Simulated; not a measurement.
Ionisation ladder of curium, from Cm I to Cm VII. Each ion is in the ground configuration listed by NIST, and IE = E(next ion) - E(this ion). Calculated with a radial shooting solver on a logarithmic mesh with Libxc functionals: scalar-relativistic Kohn-Sham, PBE, spin-unpolarised, spherical densities, point nucleus.

species	configuration	IE, Delta-SCF (eV)	<r> HOMO (bohr)	IE, NIST (eV)	kind	error (eV)
Cm I	[Rn] 5f7 6d1 7s2	5.200	3.21	5.992	exp.	-0.792
Cm II	[Rn] 5f7 7s2	9.840	3.47	12.4	semi-emp.	-2.560
Cm III	[Rn] 5f8	23.670	1.27	20.1	semi-emp.	+3.570
Cm IV	[Rn] 5f7	38.349	1.20	37.7	semi-emp.	+0.649
Cm V	[Rn] 5f6	54.444	1.15	51	theory	+3.444
Cm VI	[Rn] 5f5	71.734	1.10	69	theory	+2.634
Cm VII	[Rn] 5f4	111.45	1.07	97	theory	+14.4

Reference values: NIST Atomic Spectra Database (exp. = measured, semi-emp. = semi-empirical, theory = theoretical value adopted there). Errors are taken from the NIST values before rounding. The ionisation energy per charge of the ion left behind rises most, in proportion, at Cm III ([Rn] 5f8), from 4.920 to 7.890 eV. Against the entries that are not theoretical the mean signed error is -3.6 % and the largest -20.6 %. Spin polarisation and multiplet splitting are left out, so open shells lie too high by an amount that depends on their filling. Spin-orbit splitting is averaged out at the scalar-relativistic level.

Beside tabulated values, note that spin-unpolarised runs miss the spin-polarisation part of the exchange energy of open shells, and scalar-relativistic runs lack spin-orbit coupling.

Cost: 8 timed runs behind this took 0.15 to 2.6 s of wall time each (median 0.15 s), on one thread (processor not recorded).
